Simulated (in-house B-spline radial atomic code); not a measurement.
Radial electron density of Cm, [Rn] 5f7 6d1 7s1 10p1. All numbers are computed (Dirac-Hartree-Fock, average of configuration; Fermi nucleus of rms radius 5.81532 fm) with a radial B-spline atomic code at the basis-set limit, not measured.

Columns: r (bohr), 4πr²n(r) (electrons per bohr), bar.

```
0.000277    4.981 #
0.000369    7.556 ##
0.000491    11.29 ###
0.000654    16.66 ####
 0.00087    24.21 ######
 0.00116    34.71 ########
 0.00154    48.52 ############
 0.00205    66.33 ################
 0.00273    87.73 #####################
 0.00363      111 ##########################
 0.00483    132.9 ################################
 0.00643    148.4 ###################################
 0.00856    152.5 ####################################
  0.0114    144.8 ##################################
  0.0152    134.2 ################################
  0.0202    136.8 ################################
  0.0269    160.4 ######################################
  0.0358    185.5 ############################################
  0.0476    179.9 ###########################################
  0.0633    154.8 #####################################
  0.0843    162.7 #######################################
   0.112    184.3 ############################################
   0.149    148.5 ###################################
   0.199    116.2 ############################
   0.264    135.4 ################################
   0.352    104.6 #########################
   0.468    54.16 #############
   0.623    44.48 ###########
    0.83    33.38 ########
     1.1    19.59 #####
    1.47    11.78 ###
    1.96    5.642 #
     2.6    2.045 
    3.46   0.7903 
    4.61   0.3079 
    6.14  0.06775 
    8.17 0.009912 
    10.9  0.01212 
    14.5  0.00128 
    19.3  0.01376 
    25.6 0.009306 
    34.1   0.0148 
    45.4  0.03964 
    60.4 0.007401 
    80.4 0.0001355 
     107 1.61e-07 
     142 6.674e-12
```

On this grid the curve has 7 maxima, near 0.00856, 0.0358, 0.112, 0.264, 10.9, 19.3, 45.4 bohr.

The 6d5/2 radial function P(r) = rR(r), positive near the nucleus, with its small component Q(r) (sign convention: Q ≈ (P' + κP/r)/2c):

```
r (bohr)          P           Q
 0.00643  0.0008577  -0.0001003
  0.0114   0.003903  -0.0004535
  0.0202    0.01575   -0.001822
  0.0358    0.05139   -0.005974
  0.0633     0.1122     -0.0137
   0.112    0.09309     -0.0161
   0.264    -0.1752     0.00801
   0.468     0.1362    0.002606
    0.83     0.1815   -0.005757
    1.47     -0.431   0.0008961
     2.6    -0.6212    0.002968
    4.61    -0.3001    0.001242
    8.17   -0.03831   0.0001415
```

Run time: the run behind this took 9.1 s on one thread (processor not recorded).
